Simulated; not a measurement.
Task: Ionisation ladder of neptunium, from Np LXXXIX to Np XCIII. Each ion is in the ground configuration listed by NIST, and IE = E(next ion) - E(this ion), with E = 0 for the bare nucleus. All-electron calculation, scalar-relativistic Kohn-Sham, exchange-only LDA, spin-polarised, spherical densities, point nucleus; open shells are filled with parallel spins first (spin-orbit coupling, left out, can overturn this in heavy ions). Program: a radial shooting solver on a logarithmic mesh with Libxc functionals.

species    configuration  IE, Delta-SCF (eV)  -e(HOMO) (eV)   HOMO  <r> HOMO (bohr)
Np LXXXIX   [He] 2s2 2p1               29263          29058  2p up           0.0505
Np XC           [He] 2s2               33369          33201     2s           0.0545
Np XCI          [He] 2s1                   ?          33658  2s up           0.0543
Np XCII             [He]                   ?         132907     1s           0.0134
Np XCIII             1s1              135563         134864  1s up           0.0133

Estimate the withheld Delta-SCF values.

Result: Np XCI: 33832 eV (NIST 33722); Np XCII: 133599 eV (NIST 132911).

Run times: 5 timed runs behind this needed 0.02 to 0.08 s of wall time each (median 0.04 s), on one thread (processor not recorded).
